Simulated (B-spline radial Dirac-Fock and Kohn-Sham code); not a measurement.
# Energy-loss ionisation edge O1 (5s) of Np

System: the free neptunium atom, configuration [Rn] 5f4 6d1 7s2. Model: the first Born approximation with generalised oscillator strengths from a Dirac-Hartree-Slater potential (longitudinal and transverse terms; continuum final states only, so no white lines or fine structure). Program: a radial B-spline solver. The edge is taken at 338.0 eV (tabulated value).

Input file task.json (cfg lists n, l and occupation; rrms is the nuclear radius in fm):

```json
{"items": [{
  "Z": 93,
  "q": 0,
  "cfg": [[1, 0, 2], [2, 0, 2], [2, 1, 6], [3, 0, 2], [3, 1, 6], [3, 2, 10], [4, 0, 2], [4, 1, 6], [4, 2, 10], [4, 3, 14], [5, 0, 2], [5, 1, 6], [5, 2, 10], [5, 3, 4], [6, 0, 2], [6, 1, 6], [6, 2, 1], [7, 0, 2]],
  "A": 237,
  "rrms": 5.7436,
  "do": "eels",
  "beams": [[60, 5], [80, 5], [80, 10], [80, 20], [80, 50], [80, 100], [100, 5], [100, 10], [100, 20], [120, 50], [120, 100], [200, 50], [300, 20], [300, 50]],
  "edges": {"O1": 338.0}
}]}
```

Run with: `python xray2_run.py task.json out`

Edge shape dσ/dE in barn per eV:

| E − edge (eV) | 80 kV, 50 mrad | 100 kV, 20 mrad | 120 kV, 100 mrad |
| --- | --- | --- | --- |
| 1 | 18.6 | 7.25 | 18.2 |
| 3 | 18.6 | 6.97 | 18.5 |
| 6 | 19.0 | 6.69 | 19.5 |
| 10 | 19.5 | 6.45 | 20.7 |
| 15 | 19.3 | 6.20 | 21.0 |
| 20 | 18.6 | 5.97 | 20.6 |
| 30 | 17.0 | 5.56 | 19.4 |
| 40 | 15.7 | 5.13 | 18.5 |
| 50 | 14.5 | 4.74 | 17.7 |
| 65 | 13.0 | 4.26 | 16.9 |
| 80 | 11.7 | 3.87 | 16.2 |
| 100 | 10.0 | 3.43 | 15.1 |
| 125 | 8.12 | 2.97 | 13.4 |
| 150 | 6.59 | 2.60 | 11.7 |
| 200 | 4.53 | 2.04 | 8.86 |
| 250 | 3.36 | 1.64 | 6.91 |
| 300 | 2.65 | 1.34 | 5.59 |

For the first setting the maximum lies 10 eV above the edge. The intensity 300 eV above the edge is 14 % of the maximum.

Values without a named source are computed, but for edge energies of neutral atoms, which are taken from tables.
